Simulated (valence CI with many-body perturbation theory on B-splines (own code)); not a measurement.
Values are calculated unless marked as measured or tabulated.
**A CI+MBPT run for Mc73+**

Method: configuration interaction combined with many-body perturbation theory (CI+MBPT): six valence electrons over a frozen Dirac-Fock core [Kr], radial functions for each j: 7 s, 7 p, 8 d, 6 f, 4 g, 1 h, with the one-electron correlation potential Σ1 (screened to all orders), the two-electron term Σ2, the three-electron term Σ3, Breit, model QED; selected single and double excitations, second order for the rest, scaled by the run's own slope (own B-spline code, finite nucleus).

Command, and the settings that its task file holds:

```sh
python run_cv.py task.json out
```

```
atom Mc  Z=115  mass_number=290  rms_radius_fm=6.1036
core [Kr]
valence 4d6
avg = 1
basis = M
breit = 1
cap = 60000
capref = 1200
cscale = 1
de = 0.0
dress = 0
eps = 2e-08
extrap = 1
h = 0.27
hh = 1
l2 = 3
lcore = 6
maxit = 60
n2 = 5
natural = 1
nlev = 35
nno = [4, 4, 5, 4, 3, 1]
nroot = 26
nsp = [3, 3, 3, 2, 1, 0]
pt2 = 1
qed = 1
rpa = 1
s1 = 1
s2 = 1
s3 = 1
screen = 1
tol = 2e-05
whole = 1
```

It took 10 min on 1 thread of Intel(R) Xeon(R) Processor @ 2.30GHz (shared host).

Log. The first blocks belong to the next ion, which gives the ionisation energy. Fields: 2J, parity (1 odd), roots, reference size, generating configurations, candidates as configurations/state functions, variational space P, stored matrix elements, Davidson steps; e2 is the range of second-order energies in hartree. The first line gives the box (bohr), its intervals, the orbitals and the steps of their self-consistent field. Window is the range of levels sought, series limit the energy at which the first omitted orbital would enter, core excitation an estimate of the first excitation out of the core, left out the lowest levels not solved, and shifts from estimates the range by which levels moved from their first estimate, all in cm⁻¹.

```
rmax 2.0 intervals 55 orbitals 59 references ['4d6', '4d5 4f', '4d4 4f2', '4d5 5s', '4d3 4f3'] scf 4 t 1.0
2J=5 par=0 roots 2 ref 10 generators 3 cand 3466/45082 P 618/5968 nnz 9e+06 it 5
2J=5 par=0 roots 2 ref 10 generators 8 cand 10163/339125 P 1884/24611 nnz 1.2e+08 it 5
   second order: generators 13 cand 13609/457465 e2 -0.00019 -0.00010
reference levels 2432, estimated 29, window 2154373 1/cm; series limit 27644313, core excitation 2692966
2J=8 par=0 roots 4 ref 321 generators 9 cand 17660/1566628 P 567/11955 nnz 3.3e+07 it 5
2J=8 par=0 roots 4 ref 321 generators 12 cand 17246/1557471 P 1472/30890 nnz 1.9e+08 it 6
   second order: generators 14 cand 16341/1538536 e2 -0.00309 -0.00155
2J=4 par=0 roots 4 ref 273 generators 10 cand 17752/1207730 P 676/11992 nnz 3.1e+07 it 5
2J=4 par=0 roots 4 ref 273 generators 13 cand 17243/1198506 P 1762/32122 nnz 1.9e+08 it 7
   second order: generators 14 cand 16157/1178376 e2 -0.00200 -0.00105
2J=0 par=0 roots 3 ref 76 generators 9 cand 16848/276352 P 2312/11992 nnz 2.4e+07 it 5
2J=0 par=0 roots 3 ref 76 generators 13 cand 15058/266927 P 3356/20675 nnz 4.6e+07 it 5
   second order: generators 15 cand 14014/258244 e2 -0.00017 -0.00013
2J=6 par=0 roots 4 ref 300 generators 6 cand 13971/1270714 P 449/11997 nnz 3.4e+07 it 5
2J=6 par=0 roots 4 ref 300 generators 10 cand 16103/1449934 P 1128/30165 nnz 1.9e+08 it 7
   second order: generators 11 cand 16204/1440985 e2 -0.00284 -0.00149
2J=2 par=0 roots 3 ref 168 generators 6 cand 13867/681823 P 763/11986 nnz 3.2e+07 it 5
2J=2 par=0 roots 3 ref 168 generators 9 cand 14910/760386 P 2029/31583 nnz 1.8e+08 it 8
   second order: generators 11 cand 15257/763616 e2 -0.00053 -0.00038
2J=10 par=0 roots 2 ref 272 generators 5 cand 13132/1309453 P 503/11999 nnz 3.6e+07 it 4
2J=10 par=0 roots 2 ref 272 generators 9 cand 15999/1492051 P 1221/29479 nnz 1.9e+08 it 5
   second order: generators 9 cand 15281/1474571 e2 -0.00171 -0.00171
2J=12 par=0 roots 2 ref 232 generators 5 cand 13005/1168817 P 625/11929 nnz 3.5e+07 it 4
2J=12 par=0 roots 2 ref 232 generators 9 cand 15773/1322916 P 1553/29755 nnz 1.9e+08 it 5
   second order: generators 9 cand 14845/1305090 e2 -0.00102 -0.00100
left out: unestimated 3109451, estimated 2907599, shifts from estimates -351 to 928
operators 3.0
```

The Davidson iterations converged.

No measured spectrum was set against this ion. As an estimate, large intervals hold to a few tenths of a per cent, small ones and those within an open d or f shell to about a per cent. Among the levels kept, up to 480 cm⁻¹ of a level comes from second order outside the variational space, and about a tenth of that is noise between levels of different J, which matters for small intervals. The list stops below the first excitations out of the core. Only levels of the ground parity were solved; by the run's estimate the other parity begins above the list, which can be wrong where configurations are misplaced. The start configuration was taken from a lighter ion of the sequence.

```yaml
Valence_energy: -1329.171 hartree
Ionisation_energy: 5650.1 eV
Reference_configurations_for_the_orbitals: 4d6, 4d5 4f, 4d4 4f2, 4d5 5s, 4d3 4f3
Radial_orbitals: 59
Box_radius: 2.018 bohr
Largest_variational_space: 32122
Lowest_levels: (4d3/2^4 4d5/2^2) J=4 0, (4d3/2^4 4d5/2^2) J=2 47093, (4d3/2^4 4d5/2^2) J=0 167620, (4d3/2^3 4d5/2^3) J=3 [a] 1388200, (4d3/2^3 4d5/2^3) J=4 [a] 1389000, (4d3/2^3 4d5/2^3) J=1 [a] 1417600, (4d3/2^3 4d5/2^3) J=5 1437200, (4d3/2^3 4d5/2^3) J=6 1439800, (4d3/2^3 4d5/2^3) J=2 [a] 1478800, (4d3/2^3 4d5/2^3) J=3 [b] 1489200, (4d3/2^3 4d5/2^3) J=0 1531800, (4d3/2^3 4d5/2^3) J=1 [b] 1571700, (4d3/2^3 4d5/2^3) J=4 [b] 1573900, (4d3/2^3 4d5/2^3) J=3 [c] 1578400 cm⁻¹
```

Levels are named by their leading jj configuration (3d3/2^4 stands for four electrons in 3d with j = 3/2), which in mixed levels can hold well under half, so a name can repeat and another be missing. Letters in brackets count levels of one name in rising energy.
